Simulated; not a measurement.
Computed with an electronic-structure code on PBE0-D4/def2-TZVP structures; ΔE is electronic, products minus reactants. CCSD(T)/CBS adds triple-zeta CCSD(T) − MP2 to the extrapolated MP2 energy (def2 sets, frozen cores). This one scheme is used for every species. DFT in def2-TZVPP. One conformer a species, not always the lowest.

Consider the cleavage of the Si–B bond: `C[SiH2]B(N)F` + `PS` → `C[SiH2]SP` + `NBF`.

`C[SiH2]B(N)F`:

```xyz
12

C    -0.934    1.766   -0.383
Si   -0.843    0.023    0.311
B     1.065   -0.674    0.373
N     1.445   -1.908   -0.147
F     2.026    0.081    0.940
H    -0.570    1.795   -1.413
H    -1.959    2.141   -0.373
H    -0.317    2.443    0.212
H    -1.684   -0.897   -0.513
H    -1.419    0.011    1.688
H     2.393   -2.249   -0.102
H     0.797   -2.533   -0.592
```

`PS`:

Z-matrix (Å, degrees):
```
P
S 1 2.116
H 1 1.419 2 97.5
H 1 1.419 2 97.4 3 -94.1
H 2 1.342 1 94.4 3 -132.7
```

`C[SiH2]SP`:

```xyz
11

C    -1.745    1.065   -0.022
Si   -0.048    0.316   -0.197
S     0.044   -1.473    0.976
P     2.039   -2.065    0.584
H    -1.954    1.316    1.020
H    -2.514    0.374   -0.373
H    -1.813    1.981   -0.615
H     0.249   -0.031   -1.614
H     1.009    1.249    0.279
H     2.046   -1.913   -0.830
H     2.689   -0.818    0.793
```

`NBF`:

Cartesian coordinates in Å:
```
N 0.597 -0.401 -0.116
B -0.568 0.327 0.093
F -0.479 1.600 0.494
H 0.586 -1.359 -0.417
H 1.516 -0.015 0.021
H -1.651 -0.153 -0.076
```

Is it downhill or uphill in electronic energy at CCSD(T)/CBS, and by how much? (Estimate.)

Computed: Downhill: ΔE = -90.9 kJ/mol.

What do these levels give: LDA (SPW92), r2SCANh-D4, PBE0, r2SCAN0, RPA@PBE/def2-TZVPP, MP2/CBS(def2)? (Best estimate.)

Computed: LDA (SPW92) -79.9, r2SCANh-D4 -89.2, PBE0 -82.5, r2SCAN0 -89.9, RPA@PBE/def2-TZVPP -80.9, MP2/CBS(def2) -102.9 kJ/mol.

What do rigid-rotor, harmonic-oscillator terms from PBE0-D4/def2-TZVP frequencies (298.15 K, 1 bar) make of the CCSD(T)/CBS value? (Best estimate.)

The calculation gave: ΔZPE = +3.8 kJ/mol, ΔH = -87.9 kJ/mol, ΔS = -9 J/(mol·K), ΔG = -85.1 kJ/mol. Modes under 50 cm⁻¹ make the entropy rough.

Largest T1 diagnostic among the species: 0.012.

At CCSD(T), def2-SVP lies +11.2 kJ/mol from the extrapolated value and def2-TZVPP +4.0 kJ/mol. From BLYP to BHLYP (50 % exact exchange), in def2-TZVPP and without D4, ΔE moves by −10.7 kJ/mol.

Wall times of runs on species here (5 to 12 atoms): CCSD(T)/def2-SVP single point (4 runs), 0.3 to 3.7 s each; PBE0-D4/def2-TZVPP single point (4 runs), 0.45 to 3 s each; r2SCANh-D4/def2-TZVPP single point (4 runs), 0.7 to 5.5 s each; PBE0-D4/def2-TZVP relaxation (4 runs), 3 to 29 s each; CCSD(T)/def2-TZVPP single point (4 runs), 3.1 to 94 s each; PBE0-D4/def2-TZVP vibrational analysis (4 runs), 11 s to 2 min each. They ran on 2 to 4 threads of various Arm Neoverse and Intel Xeon processors (where recorded). Some hosts were shared with other jobs. The program was a development build.
